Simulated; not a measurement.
Start from `[F][GeH]1[CH2][O]1` and change one atom or group to get `[SiH3][GeH]1[CH2][O]1`.

PBE0-D4/def2-TZVP geometries, multiplicity 1.

Scalar relativity is left out up to krypton.

```tsv
property	`[F][GeH]1[CH2][O]1`
LUMO energy (B3LYP/def2-TZVPP) / eV	-1.27
LUMO energy (ωB97M-V/def2-TZVPP) / eV	0.98
HOMO–LUMO gap (PBE/def2-TZVPP) / eV	4.54
LUMO energy (PBE0/def2-TZVPP) / eV	-0.95
HOMO energy (ωB97M-V/def2-TZVPP) / eV	-9.83
HOMO energy (B3LYP/def2-TZVPP) / eV	-7.43
```

Task: What does the change do to each property? (Estimate.)

Result: The calculation gave: 
| property | `[SiH3][GeH]1[CH2][O]1` | shift |
| --- | --- | --- |
| LUMO energy (B3LYP/def2-TZVPP) / eV | -1.19 | 0.08 |
| LUMO energy (ωB97M-V/def2-TZVPP) / eV | 0.85 | -0.13 |
| HOMO–LUMO gap (PBE/def2-TZVPP) / eV | 4.15 | -0.39 |
| LUMO energy (PBE0/def2-TZVPP) / eV | -0.99 | -0.04 |
| HOMO energy (ωB97M-V/def2-TZVPP) / eV | -9.13 | 0.70 |
| HOMO energy (B3LYP/def2-TZVPP) / eV | -6.80 | 0.63 |

B3LYP here is the variant with VWN-RPA as its local correlation; programs differ in this.

Positive LUMOs are unbound, so they and the gaps depend on the basis.

Wall times of runs on species here (7 to 10 atoms): PBE0-D4/def2-TZVPP single point (2 runs), 2.7 to 3.1 s each on 2 to 4 threads; PBE0-D4/def2-TZVP vibrational analysis, 1.8 min on 2 threads. They ran on Arm Neoverse V1 or Arm Neoverse V2. The hosts were shared, and the program was a development build.
